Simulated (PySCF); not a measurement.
Molecule: `C[Se+](C)C`, [C₃H₉Se]+.

Atom-mapped SMILES (the numbers label the heavy atoms): `[CH3:1][Se+:2]([CH3:3])[CH3:4]`. Hydrogens are named by the atom that carries them.

Geometry PBE0-D3(BJ)/def2-SVP throughout; GIAO in PySCF 2.14.0 with density-fitted response routines, gas phase, one conformer, non-relativistic; equivalent atoms averaged; functional PBE0.

(1) How do the shifts δ (against TMS, Me2Se at the same level) depend on the basis set? (ppm; last column core-seconds on shared hosts with different chips, so compare them loosely)

(2) Which nucleus moves most, in ppm?

(3) Taking the largest basis, pcSseg-2 (297 functions), as the yardstick, rank the others by their worst heavy-atom deviation.

## Answers

(1) 
```csv
basis set,functions,C1/C3/C4,Se2,H(C1)/H(C3)/H(C4),core-s
STO-3G,42,21.1,-10.2,2.57,3.5
pcSseg-0,70,28.5,152.4,2.64,5.1
6-31G,72,24.4,168.5,2.66,6.7
6-31G*,92,24.1,230.1,2.58,8.3
cc-pVDZ,114,25.3,244.3,2.49,11
def2-SVP,119,24.1,258.1,2.48,10
pcSseg-1,137,26.7,249.2,2.67,12
aug-cc-pVDZ,186,27.1,229.3,2.59,21
def2-TZVP,195,26.6,255.7,2.49,21
cc-pVTZ,259,26.1,249.5,2.53,36
pcSseg-2,297,26.7,259.0,2.56,43
```

(2) Se2 (selenium bonded to 3 C): from -10.2 ppm with STO-3G to 259.0 ppm with pcSseg-2. The smallest spread is 0.19 ppm, at H(C1)/H(C3)/H(C4). Proton shifts span only some 12 ppm, so a few tenths of a ppm matter as much there as several ppm in carbon.

(3) def2-SVP 2.6 ppm (119 functions), def2-TZVP 3.3 ppm (195 functions), cc-pVTZ 9.5 ppm (259 functions), pcSseg-1 9.8 ppm (137 functions), cc-pVDZ 14.6 ppm (114 functions), 6-31G* 28.8 ppm (92 functions), aug-cc-pVDZ 29.7 ppm (186 functions), 6-31G 90.4 ppm (72 functions), pcSseg-0 106.5 ppm (70 functions), STO-3G 269.2 ppm (42 functions).

Relativistic effects, spin–orbit coupling among them, are left out; they matter for Se and for the light atoms bonded to it.

A small basis that lands close on one nucleus may do so by chance; judge by the trend and by all nuclei.

Hardware used for the timed runs behind this: one thread of Arm Neoverse V1 (where recorded). Some machines were shared with other jobs.
